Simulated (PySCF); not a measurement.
C₂H₄BrClSi (SMILES C=C[SiH](Cl)Br), singlet, geometry from GFN2-xTB; HF/6-31G, IEF-PCM(methanol) (PySCF).

The PySCF input:
```python
from pyscf import gto, scf, solvent

mol = gto.M(
    atom='''
Si   -0.086813   -0.195291   -0.839112
Cl    0.836801    1.438751   -1.586108
Br    0.651312   -0.599365    1.210802
C    -1.938550    0.097185   -0.723170
C    -2.674519   -0.030263    0.371028
H     0.282942   -1.377594   -1.598921
H    -2.424804    0.396533   -1.644025
H    -2.248947   -0.323449    1.318122
H    -3.736919    0.156085    0.371020
''',
    basis='6-31g',
    charge=0,
    spin=0,
    verbose=4,
)

mf = scf.RHF(mol)
mf = mf.PCM()
mf.with_solvent.method = 'IEF-PCM'
mf.with_solvent.eps = 32.613
mf.kernel()
```

### Question
Predict the main parts of the log of this PySCF run.

### Answer

```
PySCF version 2.14.0

[INPUT] verbose = 4
[INPUT] num. atoms = 9
[INPUT] num. electrons = 82
[INPUT] charge = 0
[INPUT] spin (= nelec alpha-beta = 2S) = 0
[INPUT] symmetry False subgroup None
[INPUT] Mole.unit = angstrom
[INPUT] Symbol           X                Y                Z      unit          X                Y                Z       unit  Magmom
[...]
nuclear repulsion = 478.111682144337
number of shells = 43
number of NR pGTOs = 242
number of NR cGTOs = 79
basis = 6-31g
ecp = {}

******** <class 'pyscf.solvent._attach_solvent.PCMRHF'> ********
method = PCMRHF
initial guess = minao
damping factor = 0
level_shift factor = 0
DIIS = <class 'pyscf.scf.diis.CDIIS'>
diis_start_cycle = 1
diis_space = 8
diis_damp = 0
SCF conv_tol = 1e-09
SCF conv_tol_grad = None
SCF max_cycles = 50
direct_scf = True
direct_scf_tol = 1e-13
******** <class 'pyscf.solvent.pcm.PCM'> (In testing) ********

WARN: PCM is an experimental feature. It is still in testing.
Features and APIs may be changed in the future.

lebedev_order = 29 (302 grids per sphere)
eps = 32.613
frozen = False
Set gradient conv threshold to 3.16228e-05
Initial guess from minao.
PCM E_diel = -0.000417915475880783
Solvent Energy = -0.000417915475880783
init E= -3398.14632817025
[...]
PCM E_diel = -0.0129647994658555
Solvent Energy = -0.0129647994658555
cycle= 1 E= -3398.41648597392  delta_E= -0.27  |g|= 0.389  |ddm|= 2.75
[...]
PCM E_diel = -0.00750356202491813
Solvent Energy = -0.00750356202491813
cycle= 2 E= -3398.4720099038  delta_E= -0.0555  |g|= 0.136  |ddm|= 0.921
[...]
PCM E_diel = -0.00842134597543502
Solvent Energy = -0.00842134597543502
cycle= 3 E= -3398.47613486025  delta_E= -0.00412  |g|= 0.0344  |ddm|= 0.191
[...]
PCM E_diel = -0.00845289548855652
Solvent Energy = -0.00845289548855652
cycle= 4 E= -3398.47654579286  delta_E= -0.000411  |g|= 0.00867  |ddm|= 0.066
[...]
PCM E_diel = -0.00845989973162749
Solvent Energy = -0.00845989973162749
cycle= 5 E= -3398.4765772817  delta_E= -3.15e-05  |g|= 0.00195  |ddm|= 0.0176
[...]
PCM E_diel = -0.00847003721369244
Solvent Energy = -0.00847003721369244
cycle= 6 E= -3398.47658061973  delta_E= -3.34e-06  |g|= 0.00117  |ddm|= 0.00533
[...]
PCM E_diel = -0.00847573280991269
Solvent Energy = -0.00847573280991269
cycle= 7 E= -3398.47658140469  delta_E= -7.85e-07  |g|= 0.000366  |ddm|= 0.0026
[...]
PCM E_diel = -0.00847690200786945
Solvent Energy = -0.00847690200786945
cycle= 8 E= -3398.47658156841  delta_E= -1.64e-07  |g|= 0.000125  |ddm|= 0.00135
[...]
PCM E_diel = -0.00847774985761982
Solvent Energy = -0.00847774985761982
cycle= 9 E= -3398.47658158192  delta_E= -1.35e-08  |g|= 3.36e-05  |ddm|= 0.000373
[...]
PCM E_diel = -0.00847811395759867
Solvent Energy = -0.00847811395759867
cycle= 10 E= -3398.47658158307  delta_E= -1.14e-09  |g|= 8.95e-06  |ddm|= 0.000121
[...]
PCM E_diel = -0.0084783000318284
Solvent Energy = -0.0084783000318284
cycle= 11 E= -3398.47658158314  delta_E= -7.91e-11  |g|= 2.14e-06  |ddm|= 3.69e-05
[...]
PCM E_diel = -0.00847834633007052
Solvent Energy = -0.00847834633007052
Extra cycle  E= -3398.47658158317  delta_E= -2.73e-11  |g|= 1.02e-06  |ddm|= 5.11e-06
converged SCF energy = -3398.47658158317
```
